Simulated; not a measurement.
Reaction (substitution at a C–C bond): `CC[N](C)[AlH2]` + `[O]=[Mo](=[O])([OH])[F]` → `C[O][Mo](=[O])(=[O])[F]` + `C[N](C)[AlH2]`

Gas-phase electronic energies from the program, PBE0-D4/def2-TZVP geometries. CCSD(T)/CBS is the MP2 limit (def2-TZVPP, def2-QZVPP) plus CCSD(T) − MP2 in def2-TZVPP, frozen cores. This one scheme is used for every species. DFT in def2-TZVPP. HSE06 is defined as in plane-wave codes. Elements past krypton have def2 core potentials. For Mo outer-core shells are correlated without core-valence functions, which leaves a few kJ/mol of doubt a bond. One conformer a species, not always the lowest.

```
                  species  HSE06 energy (Eh)
         `CC[N](C)[AlH2]`         -417.24995
`[O]=[Mo](=[O])([OH])[F]`         -394.30183
`C[O][Mo](=[O])(=[O])[F]`         -433.56264
          `C[N](C)[AlH2]`         -377.97313
```

(1) Work out ΔE.

Largest T1 diagnostic among the species: 0.025, so the coupled-cluster value is less sure than usual.

Answers

(1) ΔE = (-433.56264) + (-377.97313) − (-417.24995) − (-394.30183) = 0.01601 Eh = +0.44 eV. CCSD(T)/CBS gives +0.47 eV.

Leaving LDA and LC-ωPBE aside and taking each functional with its dispersion term where it has one, the values, not all of them listed here, spread over 0.14 eV, from BLYP-D4 to ωB97M-V. LDA lies +0.10 eV from PBE without D4. In def2-TZVPP, CCSD(T) changes the Hartree–Fock value by +0.13 eV (the triples alone add −0.00 eV) and MP2 changes it by +0.16 eV.

Wall-clock times of runs on species here (6 to 15 atoms): BLYP-D4/def2-TZVPP single point (4 runs), 2 to 4.5 s each on 2 to 4 threads; CCSD(T)/def2-TZVPP single point (4 runs), 4.4 s to 8.4 min each on 2 to 4 threads, plus one NVIDIA H100 GPU for one of the runs. They ran on Arm Neoverse N1 or Arm Neoverse V1 (where recorded). Some hosts and some GPUs were shared, so the times are rough. The program was a development build.
